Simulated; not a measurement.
Task: The mean radii <r> (bohr) of the occupied orbitals of an atom or ion are listed with their occupations. All-electron calculation, scalar-relativistic Kohn-Sham, BLYP, spin-polarised, spherical densities, finite nucleus; Fermi nuclear charge, rms radius of each element as measured or else 0.836 A^(1/3) + 0.57 fm. Program: a radial shooting solver on a logarithmic mesh with Libxc functionals.

orbital  occ.      <r>
1s down     1  0.01181
1s up       1  0.01181
2s up       1  0.04950
2s down     1  0.04950
2p up       3  0.04750
2p down     3  0.04750
3s up       1   0.1281
3s down     1   0.1281
3p up       3   0.1346
3p down     3   0.1346
3d up       5   0.1231
3d down     5   0.1231
4s up       1   0.2748
4s down     1   0.2748
4p up       3   0.3003
4p down     3   0.3003
4d up       5   0.3102
4d down     5   0.3102
4f up       7   0.2995
4f down     7   0.2995
5s up       1   0.5560
5s down     1   0.5558
5p up       3   0.6320
5p down     3   0.6318
5d up       5   0.7294
5d down     5   0.7293
6s up       1    1.228
6s down     1    1.230
6p up       3    1.574
6p down     3    1.579
5f up       7    1.076
5f down     6    1.082

Name the element and its charge. Open shells, if any, are filled with parallel spins first.

Result: Z = 101, mendelevium, charge +2: Md2+ in [Rn] 5f13. The 1s radius gives Z: for a bare nucleus <r> = (2 gamma + 1)/(2Z) with gamma = sqrt(1 - (Z/c)^2), 0.01164 bohr for Z = 101, and screening makes it slightly larger (0.01181 here). The occupations add up to 99, and the charge is Z minus that.

Cost: the calculation behind this took 0.34 s of wall time on one thread (processor not recorded).
